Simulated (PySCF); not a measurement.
Isomers of C4H11BO2, mass 102.085 u with the commonest isotopes. Level of theory: PBE0-D3(BJ)/def2-SVP geometry optimisation, gas phase in PySCF 2.14.0. One conformer each, none proved a minimum here; rigid rotors.

Question: Order these by out-of-plane moment Σ m c² = (Ia + Ib − Ic)/2, smallest first.
A. `[CH3:1][CH2:2][CH2:3][O:4][B:5]([CH3:6])[OH:7]` with C1–C2–C3–O4 176°, C2–C3–O4–B5 173°, C3–O4–B5–C6 -1°, O4–B5–O7–H 1°
B. `[CH3:1][CH2:2][C@H:3]([CH3:4])[B:5]([OH:6])[OH:7]` with C1–C2–C3–C4 -178°, C2–C3–B5–O6 -129°, C3–B5–O6–H 2°, C3–B5–O7–H 179°
C. `[CH3:1][B:2]([OH:3])[O:4][CH:5]([CH3:6])[CH3:7]` with C1–B2–O3–H 1°, C1–B2–O4–C5 -179°, B2–O4–C5–C6 152°

Answer: A (6.53 u·Å²), C (32.66 u·Å²), B (56.31 u·Å²).

Question: Order these by rotational constant A, largest first.
A. `[CH3:1][CH2:2][C@H:3]([CH3:4])[B:5]([OH:6])[OH:7]` with C1–C2–C3–C4 -178°, C2–C3–B5–O6 -129°, C3–B5–O6–H 2°, C3–B5–O7–H 179°
B. `[CH3:1][B:2]([OH:3])[O:4][CH:5]([CH3:6])[CH3:7]` with C1–B2–O3–H 1°, C1–B2–O4–C5 -179°, B2–O4–C5–C6 152°
C. `[CH3:1][CH2:2][CH2:3][O:4][B:5]([CH3:6])[OH:7]` with C1–C2–C3–O4 176°, C2–C3–O4–B5 173°, C3–O4–B5–C6 -1°, O4–B5–O7–H 1°

Answer: C (6396 MHz), B (4453 MHz), A (2829 MHz).

Question: Order these by rotational constant C, smallest first.
A. `[CH3:1][CH2:2][CH2:3][O:4][B:5]([CH3:6])[OH:7]` with C1–C2–C3–O4 176°, C2–C3–O4–B5 173°, C3–O4–B5–C6 -1°, O4–B5–O7–H 1°
B. `[CH3:1][CH2:2][C@H:3]([CH3:4])[B:5]([OH:6])[OH:7]` with C1–C2–C3–C4 -178°, C2–C3–B5–O6 -129°, C3–B5–O6–H 2°, C3–B5–O7–H 179°
C. `[CH3:1][B:2]([OH:3])[O:4][CH:5]([CH3:6])[CH3:7]` with C1–B2–O3–H 1°, C1–B2–O4–C5 -179°, B2–O4–C5–C6 152°

Answer: A (974.3 MHz), C (1367 MHz), B (1607 MHz).

```tsv
SMILES	point group	Ia (u·Å²)	Ib (u·Å²)	Ic (u·Å²)	κ	μa (D)	μb (D)	μc (D)
CB(O)OC(C)C	C1	113.48	321.50	369.66	-0.87	0.86	0.89	0.46
CC[C@H](C)B(O)O	C1	178.62	248.42	314.41	-0.30	0.39	0.16	1.25
CCCOB(C)O	–	79.02	452.73	518.69	-0.95	1.77	0.11	0.00
```

Run times: 3 timed runs behind this (PBE0-D3(BJ)/def2-SVP geometry optimisation; inputs of 18 atoms) took 64 s to 2.6 min of wall time each, on one thread of various Arm Neoverse processors. The hosts were shared with other jobs.
